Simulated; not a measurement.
**Match the barriers**

Saddle point of C$_{2}$H$_{9}$AlO$_{2}$, singlet (C₂H₇AlO ([CH3][Al]([CH3])[OH]) + H₂O → CH₅AlO₂ ([CH3][Al]([OH])[OH]) + CH₄; bonds formed: C2–H5; dative contacts that become bonds: Al1–O6; bonds broken: Al1–C2, H5–O6), PBE0-D4/def2-TZVP structure:

| atom | x (Å) | y (Å) | z (Å) |
| --- | --- | --- | --- |
| Al1 | 0.2001 | -0.4182 | -0.1609 |
| C2 | 0.3330 | 1.5988 | 0.4895 |
| C3 | -1.4476 | -1.2667 | 0.4299 |
| O4 | 1.7326 | -1.1779 | -0.0538 |
| H5 | 0.3487 | 1.1980 | -0.9415 |
| O6 | 0.1949 | 0.4206 | -1.8283 |
| H7 | 0.9216 | 2.4655 | 0.1681 |
| H8 | 0.8600 | 1.2493 | 1.3881 |
| H9 | -0.6515 | 1.9602 | 0.7916 |
| H10 | -1.5666 | -2.2620 | -0.0099 |
| H11 | -2.3262 | -0.6790 | 0.1488 |
| H12 | -1.4750 | -1.3911 | 1.5171 |
| H13 | 1.8844 | -1.9946 | 0.4156 |
| H14 | 0.9917 | 0.2969 | -2.3542 |

Basis: def2-TZVPP, with def2-QZVPP for the basis limit; cores frozen in the correlated methods. Extrapolation: Hartree–Fock as exp(−7.88 √X), correlation as X^−2.97. Four methods, as single points on the PBE0-D4 structures, gave these electronic barriers from the start structure: 10.24, 14.56, 17.65, 27.73 kcal/mol.

Problem. The methods were, in alphabetical order, HF, MP2, r2SCAN-D4, SPW92. Which gave which? (Judge from chemistry; the calculation decides.)

Solution. Computed: SPW92 10.24; r2SCAN-D4 14.56; MP2 17.65; HF 27.73 kcal/mol. For comparison, CCSD(T) at an estimated basis limit (MP2 extrapolated from triple and quadruple zeta, plus CCSD(T) − MP2 in triple zeta) gives 19.05 kcal/mol.

The T1 diagnostic stays at or below 0.012.

The step is the kind of ligand exchange by which a precursor binds to a hydroxyl group, or is hydrolysed, in atomic layer deposition of oxides.

Labels in which every atom is bracketed show which atoms are joined, not bond orders.

For scale, one of the runs: CCSD(T)/def2-TZVPP, 292 basis functions, launched by `dft run in.yaml --threads 8 --pin off --events-out ev --progress --plain --max-ram 19148MiB`. The run took 3.2 min on 8 CPU threads of an Intel Xeon (shared host), with 9.6 GiB of host memory at its peak.
